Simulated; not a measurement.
C$_{4}$H$_{11}$Al (`C[CH2][AlH][CH2]C`). The species carries charge 0 and has multiplicity 1.

```xyz
16

C    -0.347    2.002    0.215
C     0.730    1.329    1.063
Al    0.992   -0.612    0.929
C     0.073   -1.823   -0.313
C    -0.878   -1.247   -1.360
H    -0.180    1.846   -0.854
H    -0.387    3.084    0.380
H    -1.343    1.608    0.436
H     0.564    1.545    2.128
H     1.710    1.783    0.857
H     2.055   -1.269    1.925
H    -0.457   -2.556    0.314
H     0.857   -2.419   -0.800
H    -0.366   -0.554   -2.033
H    -1.327   -2.026   -1.984
H    -1.698   -0.689   -0.902
```

(1) What are the harmonic wavenumbers in cm⁻¹ at PBE0-D4/def2-TZVP (finite differences of forces, unscaled)? (An estimate is asked.)

(2) Is this a minimum?

(3) Give the ideal-gas thermochemistry at 298.15 K and 1 bar (rigid rotor, harmonic oscillator; point group C2, symmetry number 2).

Answers

(1) The program gave: 23, 68, 109, 177, 189, 223, 373, 377, 500, 516, 570, 642, 721, 908, 937, 964, 966, 1044, 1048, 1223, 1227, 1248, 1255, 1405, 1410, 1430, 1432, 1481, 1496, 1499, 1506, 1877, 3003, 3004, 3034, 3035, 3036, 3036, 3093, 3096, 3109, 3112.

(2) Yes, all 42 modes are real.

(3) Zero-point energy 355.3 kJ/mol; H(298) − E = 380.9 kJ/mol; entropy 380.6 J/(mol·K), of which translation 164.4, rotation 108.1, vibration 108.1; G(298) − E = 267.5 kJ/mol. Modes under 100 cm⁻¹ are hindered rotations or soft bends, so the harmonic entropy is rough.

Wall times of runs on this molecule (16 atoms): PBE0-D4/def2-TZVP relaxation, 24 s; PBE0-D4/def2-TZVP vibrational analysis, 5 min. They ran on 4 threads of Arm Neoverse V1. The hosts were shared, and the program was a development build.
